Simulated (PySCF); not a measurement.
## Au(NCMe)(OAc): computed shieldings and shifts

Au(NCMe)(OAc), C4H6AuNO2, point group C1.

Geometry:
| atom | x (Å) | y (Å) | z (Å) |
| --- | --- | --- | --- |
| Au1 | 0.253 | 0.406 | -0.018 |
| N2 | 0.233 | 0.488 | 1.942 |
| C3 | 0.203 | 0.506 | 3.094 |
| C4 | 0.162 | 0.528 | 4.539 |
| H5 | 0.604 | 1.463 | 4.913 |
| H6 | 0.730 | -0.324 | 4.943 |
| H7 | -0.880 | 0.460 | 4.884 |
| O8 | 0.324 | 0.411 | -2.008 |
| C9 | -0.239 | -0.606 | -2.612 |
| C10 | -0.164 | -0.494 | -4.118 |
| O11 | -0.785 | -1.534 | -2.049 |
| H12 | -0.447 | -1.447 | -4.580 |
| H13 | 0.845 | -0.193 | -4.432 |
| H14 | -0.858 | 0.291 | -4.454 |

GIAO calculations in PySCF 2.14 on the PBE0-D3(BJ)/def2-SVP structure: isolated species, scalar relativity only through the core potential, equivalent atoms averaged; basis pcSseg-1 (def2-TZVP on Au).

**Question.** Give the isotropic shieldings (ppm) with KT2, PBE0.

**Answer.** 
```json
{"atoms": "O11", "environment": "oxygen bonded to C", "KT2": "-94.5", "PBE0": "-107.4"}
{"atoms": "O8", "environment": "oxygen bonded to C, Au", "KT2": "104.6", "PBE0": "120.0"}
{"atoms": "N2", "environment": "nitrogen bonded to C, Au", "KT2": "64.9", "PBE0": "47.8"}
{"atoms": "C9", "environment": "carbon bonded to C, 2 O", "KT2": "18.1", "PBE0": "6.6"}
{"atoms": "C3", "environment": "carbon bonded to C, N", "KT2": "82.9", "PBE0": "70.1"}
{"atoms": "C10", "environment": "carbon bonded to C, 3 H", "KT2": "163.3", "PBE0": "162.4"}
{"atoms": "C4", "environment": "carbon bonded to C, 3 H", "KT2": "181.0", "PBE0": "182.8"}
{"atoms": "H5/H6/H7", "environment": "hydrogen on a carbon bonded to C", "KT2": "28.96", "PBE0": "29.06"}
{"atoms": "H12/H13/H14", "environment": "hydrogen on a carbon bonded to C", "KT2": "29.41", "PBE0": "29.48"}
{"atoms": "HOMO–LUMO gap (eV)", "environment": "–", "KT2": "3.19", "PBE0": "5.46"}
```

**Question.** And the chemical shifts, against references computed in the same way?

**Answer.** 
```
      atoms  nucleus, reference    KT2   PBE0
        O11            17O, H2O  425.2  441.9
         O8            17O, H2O  226.1  214.5
         N2            15N, NH3  199.4  217.8
         C9            13C, TMS  165.1  177.8
         C3            13C, TMS  100.3  114.3
        C10            13C, TMS   19.9   22.0
         C4            13C, TMS    2.2    1.6
   H5/H6/H7             1H, TMS   2.22   2.21
H12/H13/H14             1H, TMS   1.77   1.78
```

**Question.** Which part of the shielding of O11 depends on the functional?

**Answer.** Diamagnetic: KT2 408, PBE0 406 ppm; paramagnetic: KT2 -502, PBE0 -514 ppm. The diamagnetic part, set mainly by inner electrons, hardly moves; the paramagnetic part goes with low-lying magnetically allowed excitations and carries the spread.

Au is described by an effective core potential, so it has no shielding of its own here; spin–orbit effects on the atoms bonded to it, which can be large, are absent, and the values of these neighbours are rough. Unscaled 17O shifts of doubly bonded oxygen tend to come out too high, by tens of ppm or more. Experimental scales use liquid or dissolved standards, which lie at an offset from isolated NH3 (liquid NH3: subtract about 20 ppm) and H2O (liquid H2O: subtract about 36 ppm). Unscaled 15N shifts of sp2 nitrogen come out 20 to 40 ppm too high even then.

Wall time of the runs with 14 atoms in the input: KT2/pcSseg-1 Au:def2-TZVP NMR shielding, 38 s; PBE0/pcSseg-1 Au:def2-TZVP NMR shielding, 40 s. They ran on one thread of Arm Neoverse V1. Each time covers all that its run computed. The hosts were shared with other jobs, which can slow a run.
